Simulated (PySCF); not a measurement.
From one molecule to another.

First species: C₆H₁₁NO.
SMILES: `C=C(C)CCC(N)=O`

Second species: C4H10OS2Si2.
InChI=1S/C4H10OS2Si2/c1-3(6)5-9-4(2)7-8/h2,9H2,1,8H3

Levels: PBE0/pcSseg-1 for dipole moment, HOMO energy, LUMO energy and HOMO–LUMO gap; GFN2-xTB for rotational constant A and rotational constant C. Geometries: GFN2-xTB. Each structure is a single optimised conformer of the isolated species, non-relativistic unless stated; the electronic structure was computed with PySCF and density fitting.

Dipoles, sizes and rotational constants follow the conformer. The torsions of the flexible species, by atom-mapped SMILES:
- `[CH2:1]=[C:2]([CH3:3])[CH2:4][CH2:5][C:6]([NH2:7])=[O:8]`: C1–C2–C4–C5 -102°, C2–C4–C5–C6 177°, C4–C5–C6–N7 -172°, H–N7–C6–C5 1°, H–N7–C6–C5 180°
- `[CH2:1]=[C:2]([SiH2:3][O:4][C:5]([CH3:6])=[S:7])[S:8][SiH3:9]`: C1–C2–Si3–O4 -11°, C2–Si3–O4–C5 75°, Si3–O4–C5–C6 180°, C1–C2–S8–Si9 -19°

Task: Which has the higher HOMO energy?

Result: The second: -6.58 eV against -7.07 eV, a difference of 0.49 eV.

Task: Which has the higher rotational constant A?

Result: The first: 4.581 GHz against 1.958 GHz, a difference of 2.623 GHz.

Task: Which has the higher dipole moment?

Result: The first: 3.73 D against 1.77 D, a difference of 1.96 D.

Task: Which of the two has the higher LUMO energy, and by how much?

Result: The first: 0.55 eV against -1.56 eV, a difference of 2.11 eV.

Task: Which of the two has the higher rotational constant C, and by how much?

Result: The first: 0.887 GHz against 0.351 GHz, a difference of 0.536 GHz.

Task: Which has the higher HOMO–LUMO gap?

Result: The first: 7.62 eV against 5.02 eV, a difference of 2.60 eV.

On the first: The dipole equals about 12.5 × 10⁻³⁰ C·m (1 D = 3.33564 × 10⁻³⁰ C·m).

On the second: In atomic units the dipole is 0.70 e·bohr (1 au = 2.5417 D).

Of two timed runs behind this (PBE0/pcSseg-1 NMR shielding; inputs of 19 atoms), the shorter took 25 s of wall time and the longer 1.8 min, on one thread of Arm Neoverse N1 (where recorded). Some hosts were shared, so the times are rough.
